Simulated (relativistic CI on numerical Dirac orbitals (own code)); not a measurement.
Sensitivity of the levels of Po²⁴⁺ to α

Calculated at this level of theory: Dirac-Coulomb-Breit CI, separate exchange-only KLI orbitals for each configuration, derivatives by finite differences, unscaled Slater integrals, QED left out (own radial code, finite nucleus).

CI space (outside the closed core [Kr] 4d10): 4f¹⁴, 4f¹³5s, 4f¹²5s², 4f¹³5p, 4f¹²5s5p, 4f¹²5p², 4f¹²5s5d, 4f¹³5d. Levels of other configurations are missing.

With x = (α/α₀)² − 1 an excitation energy changes as ω = ω₀ + qx; K = 2q/ω₀ is the relative enhancement. Terms are leading LS components, so labels can repeat.

Lowest level 4f¹⁴ ¹S0.

```tsv
Level	ω₀ (cm⁻¹)	q (cm⁻¹)
4f¹³5s ³F°4	506664	-707200
4f¹³5s ³F°3	512725	-704600
4f¹³5s ³F°2	555642	-662100
4f¹³5s ¹F°3	561155	-660800
4f¹³5p ³D3	935690	-622700
4f¹³5p ³G4	939582	-622700
4f¹³5p ³G3	985029	-578700
4f¹³5p ³F2	993989	-574900
4f¹²5s² ³H6	1065165	-1.429e+06
4f¹²5s² ³F4	1077384	-1.43e+06
4f¹²5s² ¹D2	1111014	-1.423e+06
4f¹²5s² ³H5	1111082	-1.385e+06
4f¹²5s² ³H4	1123315	-1.384e+06
4f¹²5s² ³F3	1126988	-1.384e+06
4f¹²5s² ³P2	1159807	-1.384e+06
4f¹²5s² ³P0	1166592	-1.416e+06
4f¹²5s² ³H4	1166896	-1.34e+06
4f¹²5s² ¹I6	1171965	-1.389e+06
4f¹²5s² ³P1	1183619	-1.384e+06
4f¹²5s² ¹D2	1205340	-1.347e+06
4f¹³5p ³G5	1250043	-204900
4f¹³5p ³D2	1253571	-202800
4f¹³5p ¹F3	1262565	-205500
```

At this charge transitions that keep the count of f electrons are usually good to a few per cent. Terms inside the open d or f shell come out too wide with unscaled integrals, by 10 to 20 % near the neutral atom and by less at high charge. Levels that differ in their count of f electrons can be misplaced by several ten thousand cm⁻¹, since the correlation energy of f electrons is missing or only estimated; rates across such gaps can be off by orders of magnitude.

Which transition from the lowest level has the largest |K|?

4f¹³5s ³F°4 at 506664 cm⁻¹, K = -2.79.
